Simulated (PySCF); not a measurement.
CH8SSi2. Atoms are numbered in the order given.

```xyz
12

Si     1.4070     1.1316     0.6597
S      0.4556    -0.7975     0.8313
Si    -0.7811    -0.7825    -0.9525
C     -2.0934     0.5610    -0.8882
H      2.0024     1.3097    -0.6961
H      0.4486     2.2490     0.8991
H      2.4727     1.1674     1.6964
H      0.0821    -0.5985    -2.1556
H     -1.4003    -2.1358    -0.9867
H     -2.7436     0.5042    -1.7769
H     -2.7182     0.4470     0.0112
H     -1.6362     1.5626    -0.8638
```

The structure is a stationary point at B3LYP-D3(BJ)/def2-SVP. One conformer was computed; it need not be the lowest.

Calculation: M06-2X/def2-TZVP (PySCF).

Atomic charges (e):

```json
[
 {"atom": "Si1", "Löwdin": "0.00", "meta-Löwdin": "0.47", "IAO": "0.58"},
 {"atom": "S2", "Löwdin": "0.24", "meta-Löwdin": "-0.42", "IAO": "[?]"},
 {"atom": "Si3", "Löwdin": "0.03", "meta-Löwdin": "0.63", "IAO": "0.75"},
 {"atom": "C4", "Löwdin": "-0.48", "meta-Löwdin": "-0.59", "IAO": "-0.73"},
 {"atom": "H5", "Löwdin": "-0.04", "meta-Löwdin": "-0.09", "IAO": "-0.13"},
 {"atom": "H6", "Löwdin": "-0.04", "meta-Löwdin": "-0.10", "IAO": "-0.13"},
 {"atom": "H7", "Löwdin": "-0.04", "meta-Löwdin": "-0.08", "IAO": "-0.11"},
 {"atom": "H8", "Löwdin": "-0.03", "meta-Löwdin": "-0.10", "IAO": "[?]"},
 {"atom": "H9", "Löwdin": "-0.03", "meta-Löwdin": "-0.09", "IAO": "[?]"},
 {"atom": "H10", "Löwdin": "0.13", "meta-Löwdin": "0.13", "IAO": "[?]"},
 {"atom": "H11", "Löwdin": "0.13", "meta-Löwdin": "0.13", "IAO": "[?]"},
 {"atom": "H12", "Löwdin": "0.13", "meta-Löwdin": "0.13", "IAO": "[?]"}
]
```

Task: Complete the blanks. (The exact figures need the calculation; the answer reports its results.)

Result: 
- S2, IAO: -0.45
- H8, IAO: -0.13
- H9, IAO: -0.12
- H10, IAO: 0.16
- H11, IAO: 0.16
- H12, IAO: 0.16

Computed Mayer and Wiberg (Löwdin basis) orders of the bonds:
```json
[
 {"bond": "Si1–S2", "Mayer": "1.11", "Wiberg": "1.55"},
 {"bond": "S2–Si3", "Mayer": "1.08", "Wiberg": "1.48"},
 {"bond": "Si3–C4", "Mayer": "0.97", "Wiberg": "1.26"},
 {"bond": "Si1–H5", "Mayer": "0.95", "Wiberg": "0.97"},
 {"bond": "Si1–H6", "Mayer": "0.95", "Wiberg": "0.97"},
 {"bond": "Si1–H7", "Mayer": "0.96", "Wiberg": "0.97"},
 {"bond": "Si3–H8", "Mayer": "0.96", "Wiberg": "0.93"},
 {"bond": "Si3–H9", "Mayer": "0.97", "Wiberg": "0.93"},
 {"bond": "C4–H10", "Mayer": "0.94", "Wiberg": "0.90"},
 {"bond": "C4–H11", "Mayer": "0.94", "Wiberg": "0.90"},
 {"bond": "C4–H12", "Mayer": "0.94", "Wiberg": "0.90"}
]
```
